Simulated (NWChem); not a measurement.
Molecule: InNH₃Cl₃; SMILES of its parts N.[Cl][In]([Cl])[Cl]

```xyz
8

In     0.0000     0.0000     0.0676
Cl     0.6162    -2.2460     0.3933
Cl    -2.2532     0.5893     0.3933
Cl     1.6370     1.6567     0.3933
N      0.0000     0.0000    -2.2302
H      0.6731     0.6806    -2.5863
H     -0.9260     0.2426    -2.5863
H      0.2529    -0.9232    -2.5863
```
Atoms are numbered in this order, from 1.

All runs: NWChem. Coordinates come from a PBE0/def2-SVP (def2 core potentials past Kr) optimisation. Not confirmed as a minimum by frequencies.

Task: Predict the results for PBE0/STO-3G (all-electron, non-relativistic). Quantities: highest occupied level (eV); orbital gap (eV); dipole (D).

Result: The highest occupied level (eV) is -5.83. The orbital gap (eV) is 8.20. The dipole (D) comes out as 7.17.
